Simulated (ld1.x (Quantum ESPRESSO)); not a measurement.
Gd (Z = 64) PAW: all-electron and pseudo phase curves

Gd, PAW, made with ld1.x (Quantum ESPRESSO) 7.5 (LDA (PZ), scalar-relativistic). Core [Kr] 4d10, reference 4f7 5s2 5p6 5d0 6s0 6p0 (charge +3). Waves: 5s (bound): rcut 2.10, rcutus 2.35 bohr; 6s (bound, empty): rcut 2.10, rcutus 2.35 bohr; 5p (bound): rcut 2.10, rcutus 2.50 bohr; 6p (bound, empty): rcut 2.10, rcutus 2.50 bohr; 5d (bound, empty): rcut 2.35, rcutus 2.90 bohr; 5d channel at -1.15 Ry: rcut 2.35, rcutus 2.90 bohr; 4f (bound): rcut 0.65, rcutus 0.90 bohr; 4f channel at 2.15 Ry: rcut 0.65, rcutus 0.90 bohr. Local part: all-electron potential smoothed inside 2.25 bohr (lloc = -1). Core correction: Bessel-smoothed model core, default radius (core density twice the valence density). Augmentation charge: BESSEL, radius 0.55 bohr.

The phase is arctan(r·u′/u) with u = r·R(r), unwrapped; energies in Ry, scanned from -8 to 5 Ry. A pole is an energy at which the radial function vanishes at the test radius. The pseudo phase is shifted by a multiple of π to meet the all-electron one at the reference energy, and phase errors are pseudo minus all-electron; the curves can meet again beyond the range given. Levels narrower than the energy grid can be missing from the lists of poles. n/a: not evaluated, since a narrow level or a reset projector energy made the automatic matching unsafe.

A narrow feature of the pseudo curve, probably an extra level, lies near -0.92 Ry in the d channel; the grid steps over it, so the window and error are not given (n/a).

```csv
channel,radius (bohr),reference energy (Ry),"poles, all-electron","poles, pseudo",unbroken range about the reference energy with phases within 0.05 rad,phase error 1 Ry above the reference energy (rad)
s,3.15,-1.66,"-5.48, -0.02","-5.48, -0.01",below 3.0,+0.000
p,3.15,-1.25,"-3.76, 1.15","-3.75, -3.67, 1.06",-3.6 to 3.4,-0.007
d,3.15,-1.83,"-1.45, 3.23",-1.45,n/a,n/a
f,3.15,-2.50,1.12,1.12,n/a,n/a
```

The ghost test of this file was not conclusive. Its overlap operator is not positive definite in a basis up to 400 Ry (lowest eigenvalue p -0.43), so the file is unfit for use: the generalised eigenproblem breaks down once the basis is large enough, and its test numbers describe a broken file.

Phases in the s channel:

```json
{"E (Ry)": "-8.00", "all-electron": "1.437", "pseudo": "1.437"}
{"E (Ry)": "-7.76", "all-electron": "1.433", "pseudo": "1.433"}
{"E (Ry)": "-7.52", "all-electron": "1.430", "pseudo": "1.430"}
{"E (Ry)": "-7.28", "all-electron": "1.426", "pseudo": "1.426"}
{"E (Ry)": "-7.04", "all-electron": "1.422", "pseudo": "1.422"}
{"E (Ry)": "-6.80", "all-electron": "1.418", "pseudo": "1.418"}
{"E (Ry)": "-6.56", "all-electron": "1.412", "pseudo": "1.412"}
{"E (Ry)": "-6.32", "all-electron": "1.406", "pseudo": "1.406"}
{"E (Ry)": "-6.08", "all-electron": "1.397", "pseudo": "1.397"}
{"E (Ry)": "-5.84", "all-electron": "1.383", "pseudo": "1.383"}
{"E (Ry)": "-5.60", "all-electron": "1.312", "pseudo": "1.312"}
{"E (Ry)": "-5.36", "all-electron": "-1.712", "pseudo": "-1.712"}
{"E (Ry)": "-5.12", "all-electron": "-1.742", "pseudo": "-1.742"}
{"E (Ry)": "-4.88", "all-electron": "-1.756", "pseudo": "-1.756"}
{"E (Ry)": "-4.64", "all-electron": "-1.769", "pseudo": "-1.769"}
{"E (Ry)": "-4.40", "all-electron": "-1.782", "pseudo": "-1.782"}
{"E (Ry)": "-4.16", "all-electron": "-1.796", "pseudo": "-1.796"}
{"E (Ry)": "-3.92", "all-electron": "-1.813", "pseudo": "-1.813"}
{"E (Ry)": "-3.68", "all-electron": "-1.833", "pseudo": "-1.833"}
{"E (Ry)": "-3.44", "all-electron": "-1.858", "pseudo": "-1.858"}
{"E (Ry)": "-3.20", "all-electron": "-1.891", "pseudo": "-1.891"}
{"E (Ry)": "-2.96", "all-electron": "-1.935", "pseudo": "-1.935"}
{"E (Ry)": "-2.72", "all-electron": "-2.000", "pseudo": "-2.000"}
{"E (Ry)": "-2.48", "all-electron": "-2.103", "pseudo": "-2.103"}
{"E (Ry)": "-2.24", "all-electron": "-2.289", "pseudo": "-2.289"}
{"E (Ry)": "-2.00", "all-electron": "-2.676", "pseudo": "-2.676"}
{"E (Ry)": "-1.76", "all-electron": "-3.399", "pseudo": "-3.399"}
{"E (Ry)": "-1.52", "all-electron": "-4.022", "pseudo": "-4.022"}
{"E (Ry)": "-1.28", "all-electron": "-4.323", "pseudo": "-4.323"}
{"E (Ry)": "-1.04", "all-electron": "-4.476", "pseudo": "-4.476"}
{"E (Ry)": "-0.80", "all-electron": "-4.566", "pseudo": "-4.566"}
{"E (Ry)": "-0.56", "all-electron": "-4.625", "pseudo": "-4.625"}
{"E (Ry)": "-0.32", "all-electron": "-4.669", "pseudo": "-4.669"}
{"E (Ry)": "-0.08", "all-electron": "-4.704", "pseudo": "-4.704"}
{"E (Ry)": "0.16", "all-electron": "-4.733", "pseudo": "-4.733"}
{"E (Ry)": "0.40", "all-electron": "-4.760", "pseudo": "-4.759"}
{"E (Ry)": "0.64", "all-electron": "-4.784", "pseudo": "-4.784"}
{"E (Ry)": "0.88", "all-electron": "-4.809", "pseudo": "-4.809"}
{"E (Ry)": "1.12", "all-electron": "-4.835", "pseudo": "-4.834"}
{"E (Ry)": "1.36", "all-electron": "-4.864", "pseudo": "-4.863"}
{"E (Ry)": "1.60", "all-electron": "-4.898", "pseudo": "-4.897"}
{"E (Ry)": "1.84", "all-electron": "-4.941", "pseudo": "-4.939"}
{"E (Ry)": "2.08", "all-electron": "-4.999", "pseudo": "-4.996"}
{"E (Ry)": "2.32", "all-electron": "-5.085", "pseudo": "-5.079"}
{"E (Ry)": "2.56", "all-electron": "-5.228", "pseudo": "-5.217"}
{"E (Ry)": "2.80", "all-electron": "-5.505", "pseudo": "-5.479"}
{"E (Ry)": "3.04", "all-electron": "-6.084", "pseudo": "-6.028"}
{"E (Ry)": "3.28", "all-electron": "-6.827", "pseudo": "-6.776"}
{"E (Ry)": "3.52", "all-electron": "-7.250", "pseudo": "-7.224"}
{"E (Ry)": "3.76", "all-electron": "-7.452", "pseudo": "-7.438"}
{"E (Ry)": "4.00", "all-electron": "-7.563", "pseudo": "-7.554"}
{"E (Ry)": "4.24", "all-electron": "-7.633", "pseudo": "-7.626"}
{"E (Ry)": "4.48", "all-electron": "-7.680", "pseudo": "-7.676"}
{"E (Ry)": "4.72", "all-electron": "-7.715", "pseudo": "-7.711"}
{"E (Ry)": "4.96", "all-electron": "-7.742", "pseudo": "-7.739"}
```

Timing: the calculation behind this took 1.9 s of wall time on one thread (processor not recorded).
